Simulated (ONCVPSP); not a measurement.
zinc (Zn) ONCV: all-electron and pseudo phase curves

| Quantity | Value |
| --- | --- |
| Element | zinc (Zn) |
| Generator | ONCVPSP 4.0.1 |
| Type | optimised norm-conserving Vanderbilt (ONCV) |
| Functional | PBE |
| Relativity | scalar-relativistic |
| Frozen core | [Ne] |
| Valence charge | 20 |
| Reference configuration | 3s2 3p6 3d10 4s1.5 4p0.5 |
| Partial waves | 3s+4s: rc 0.90 bohr, ncon 4, nbas 8, qcut 16.9 1/bohr, 2 projectors; 3p+4p: rc 1.35 bohr, ncon 3, nbas 8, qcut 7.9 1/bohr, 2 projectors; 3d: rc 1.35 bohr, ncon 4, nbas 8, qcut 10.7 1/bohr, 2 projectors, debl 1.7 Ha |
| Local potential | polynomial inside 0.60 bohr (lpopt 5, dvloc0 0 Ha) |
| Core correction | Teter function, fcfact 2.25, rcfact 1.05 |

The phase is arctan(r·R′/R) of the radial function R(r), unwrapped; energies in Ha, scanned from -6 to 5 Ha. A pole is an energy at which the radial function vanishes at the test radius. The pseudo phase is shifted by a multiple of π to meet the all-electron one at the reference energy, and phase errors are pseudo minus all-electron; the curves can meet again beyond the range given. Levels narrower than the energy grid can be missing from the lists of poles.

```csv
channel,radius (bohr),reference energy (Ha),"poles, all-electron","poles, pseudo",unbroken range about the reference energy with phases within 0.05 rad,phase error 1 Ha above the reference energy (rad)
s,0.91,-0.25,-1.72,-1.72,the whole range,+0.000
p,1.37,-0.06,-2.77,-2.77,the whole range,+0.002
d,1.37,-0.42,0.17,0.17,the whole range,-0.000
```

Phases in the p channel:

```json
{"E (Ha)": "-5.96", "all-electron": "1.243", "pseudo": "1.244"}
{"E (Ha)": "-5.40", "all-electron": "1.201", "pseudo": "1.201"}
{"E (Ha)": "-4.84", "all-electron": "1.131", "pseudo": "1.132"}
{"E (Ha)": "-4.28", "all-electron": "0.984", "pseudo": "0.985"}
{"E (Ha)": "-3.72", "all-electron": "0.387", "pseudo": "0.388"}
{"E (Ha)": "-3.16", "all-electron": "-1.261", "pseudo": "-1.261"}
{"E (Ha)": "-2.60", "all-electron": "-1.637", "pseudo": "-1.637"}
{"E (Ha)": "-2.04", "all-electron": "-1.773", "pseudo": "-1.773"}
{"E (Ha)": "-1.48", "all-electron": "-1.867", "pseudo": "-1.867"}
{"E (Ha)": "-0.92", "all-electron": "-1.961", "pseudo": "-1.961"}
{"E (Ha)": "-0.36", "all-electron": "-2.077", "pseudo": "-2.077"}
{"E (Ha)": "0.20", "all-electron": "-2.246", "pseudo": "-2.246"}
{"E (Ha)": "0.76", "all-electron": "-2.521", "pseudo": "-2.520"}
{"E (Ha)": "1.32", "all-electron": "-2.976", "pseudo": "-2.972"}
{"E (Ha)": "1.88", "all-electron": "-3.535", "pseudo": "-3.526"}
{"E (Ha)": "2.44", "all-electron": "-3.954", "pseudo": "-3.943"}
{"E (Ha)": "3.00", "all-electron": "-4.200", "pseudo": "-4.190"}
{"E (Ha)": "3.56", "all-electron": "-4.348", "pseudo": "-4.338"}
{"E (Ha)": "4.12", "all-electron": "-4.444", "pseudo": "-4.434"}
{"E (Ha)": "4.68", "all-electron": "-4.512", "pseudo": "-4.501"}
```

The ONCVPSP run behind this took 5.1 s of wall time on one thread (processor not recorded).
